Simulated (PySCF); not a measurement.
Isomers of C6H10P2.

All values: PBE0/pcSseg-1 (PySCF) at GFN2-xTB geometries, gas phase, one conformer each.

Question: Rank by dipole moment, lowest first.
A. `[CH:1]#[C:2][CH2:3][P:4]([PH2:5])[CH:6]1[CH2:7][CH2:8]1` with C2–C3–P4–P5 71°, C3–P4–P5–H -174° and -81°, C3–P4–C6–C7 92°
B. `[CH2:1]=[C:2]([CH3:3])/[P:4]=[P:5]\[CH:6]=[CH:7]\[CH3:8]` with C1–C2–P4–P5 -77°, P4–P5–C6–C7 -82°
C. `[CH2:1]=[CH:2][C:3]1=[CH:4][P:5]1[P:6]([CH3:7])[CH3:8]` with C1–C2–C3–C4 177°, C4–P5–P6–C7 -154°
D. `[CH2:1]=[CH:2][C:3]1=[C:4]([CH3:5])[P:6]1[CH2:7][PH2:8]` with C1–C2–C3–C4 -175°, C4–P6–C7–P8 -124°, P6–C7–P8–H -36° and 56°

Answer: C (0.70 D), A (1.13 D), D (2.39 D), B (3.14 D).

Question: Rank by HOMO–LUMO gap, highest first.
A. `[CH2:1]=[C:2]([CH3:3])/[P:4]=[P:5]\[CH:6]=[CH:7]\[CH3:8]` with C1–C2–P4–P5 -77°, P4–P5–C6–C7 -82°
B. `[CH:1]#[C:2][CH2:3][P:4]([PH2:5])[CH:6]1[CH2:7][CH2:8]1` with C2–C3–P4–P5 71°, C3–P4–P5–H -174° and -81°, C3–P4–C6–C7 92°
C. `[CH2:1]=[CH:2][C:3]1=[C:4]([CH3:5])[P:6]1[CH2:7][PH2:8]` with C1–C2–C3–C4 -175°, C4–P6–C7–P8 -124°, P6–C7–P8–H -36° and 56°
D. `[CH2:1]=[CH:2][C:3]1=[CH:4][P:5]1[P:6]([CH3:7])[CH3:8]` with C1–C2–C3–C4 177°, C4–P5–P6–C7 -154°

Answer: B (6.70 eV), C (4.93 eV), D (4.43 eV), A (4.29 eV).

Question: Rank by LUMO energy, highest first.
A. `[CH2:1]=[CH:2][C:3]1=[C:4]([CH3:5])[P:6]1[CH2:7][PH2:8]` with C1–C2–C3–C4 -175°, C4–P6–C7–P8 -124°, P6–C7–P8–H -36° and 56°
B. `[CH2:1]=[CH:2][C:3]1=[CH:4][P:5]1[P:6]([CH3:7])[CH3:8]` with C1–C2–C3–C4 177°, C4–P5–P6–C7 -154°
C. `[CH2:1]=[C:2]([CH3:3])/[P:4]=[P:5]\[CH:6]=[CH:7]\[CH3:8]` with C1–C2–P4–P5 -77°, P4–P5–C6–C7 -82°
D. `[CH:1]#[C:2][CH2:3][P:4]([PH2:5])[CH:6]1[CH2:7][CH2:8]1` with C2–C3–P4–P5 71°, C3–P4–P5–H -174° and -81°, C3–P4–C6–C7 92°

Answer: D (0.17 eV), A (-1.20 eV), B (-1.46 eV), C (-2.53 eV).

All values together:

```json
{"SMILES": "C=C(C)/P=P\\C=C\\C", "μ (D)": "3.14", "HOMO (eV)": "-6.83", "LUMO (eV)": "-2.53", "lowest IAO charge (e)": "-0.422 (C)", "highest IAO charge (e)": "+0.157 (P/H)", "lowest Hirshfeld charge (e)": "-0.120 (C)", "highest Hirshfeld charge (e)": "+0.049 (H)"}
{"SMILES": "C#CCP(P)C1CC1", "μ (D)": "1.13", "HOMO (eV)": "-6.53", "LUMO (eV)": "0.17", "lowest IAO charge (e)": "-0.449 (C)", "highest IAO charge (e)": "+0.351 (P)", "lowest Hirshfeld charge (e)": "-0.123 (C)", "highest Hirshfeld charge (e)": "+0.121 (P)"}
{"SMILES": "C=CC1=C(C)P1CP", "μ (D)": "2.39", "HOMO (eV)": "-6.12", "LUMO (eV)": "-1.20", "lowest IAO charge (e)": "-0.635 (C)", "highest IAO charge (e)": "+0.397 (P)", "lowest Hirshfeld charge (e)": "-0.175 (C)", "highest Hirshfeld charge (e)": "+0.091 (P)"}
{"SMILES": "C=CC1=CP1P(C)C", "μ (D)": "0.70", "HOMO (eV)": "-5.89", "LUMO (eV)": "-1.46", "lowest IAO charge (e)": "-0.609 (C)", "highest IAO charge (e)": "+0.291 (P)", "lowest Hirshfeld charge (e)": "-0.173 (C)", "highest Hirshfeld charge (e)": "+0.072 (P/H)"}
```

Conformers: `[CH2:1]=[C:2]([CH3:3])/[P:4]=[P:5]\[CH:6]=[CH:7]\[CH3:8]` with C1–C2–P4–P5 -77°, P4–P5–C6–C7 -82°; `[CH:1]#[C:2][CH2:3][P:4]([PH2:5])[CH:6]1[CH2:7][CH2:8]1` with C2–C3–P4–P5 71°, C3–P4–P5–H -174° and -81°, C3–P4–C6–C7 92°; `[CH2:1]=[CH:2][C:3]1=[C:4]([CH3:5])[P:6]1[CH2:7][PH2:8]` with C1–C2–C3–C4 -175°, C4–P6–C7–P8 -124°, P6–C7–P8–H -36° and 56°; `[CH2:1]=[CH:2][C:3]1=[CH:4][P:5]1[P:6]([CH3:7])[CH3:8]` with C1–C2–C3–C4 177°, C4–P5–P6–C7 -154°.

Timing: 4 timed runs behind this (PBE0/pcSseg-1 NMR shielding; inputs of 18 atoms) took 18 s to 1.7 min of wall time each, on one thread (processor not recorded).
